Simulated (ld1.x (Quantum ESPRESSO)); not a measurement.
Mn (Z = 25): TM pseudisation with revPBE, fully relativistic reference atom.

Mn, norm-conserving Troullier–Martins (Kleinman–Bylander form), made with ld1.x (Quantum ESPRESSO) 7.5 (revPBE, fully relativistic). Core [Ne], reference 3s2 3p6 3d5 4s2 4p0. Waves: 3s (bound): rc 1.05 bohr; 3d (bound): rc 1.20 bohr; 3p (bound): rc 1.10 bohr. Local part: the p channel. Core correction: none.

Open shells are filled in proportion to 2j + 1 (rel_dist='average').

Occupied shells without a wave of their own: 4s. They enter only through the test configuration that unscreens the potential.

All-electron outer shells of the reference configuration (revPBE, scalar-relativistic, ld1.x):

```tsv
shell	level (eV)	outermost node (bohr)	outermost maximum (bohr)
2s	-744.06	0.08	0.23
2p	-630.12	–	0.19
3s	-85.93	0.34	0.74
3p	-54.59	0.31	0.75
3d	-6.72	–	0.76
4s	-5.05	1.05	2.54
4p	-1.35	1.16	3.43
```

Q: Tests: 3s2 3p6 3d5 4s1 4p0; 3s2 3p6 3d5 4s0 4p0; 3s2 3p6 3d4 4s0 4p0; 3s2 3p6 3d5 4s1.5 4p0; 3s2 3p6 3d4 4s2 4p1; 3s2 3p6 3d5 4s0 4p2; 3s1 3p6 3d5 4s2 4p0. Which has the largest error in its energy relative to the reference configuration, and how large is it?

A: 3s2 3p6 3d4 4s0 4p0, with -680 meV (all-electron minus pseudo) on +56.18 eV.

A Bessel basis up to 400 Ry misses an occupied level by 3.63 Ry, so cutoffs and ghosts were not judged. The potential misses its own reference levels by up to 0.8 eV.

Cost: the calculation behind this took 2.4 s (wall time) on one thread (processor not recorded).
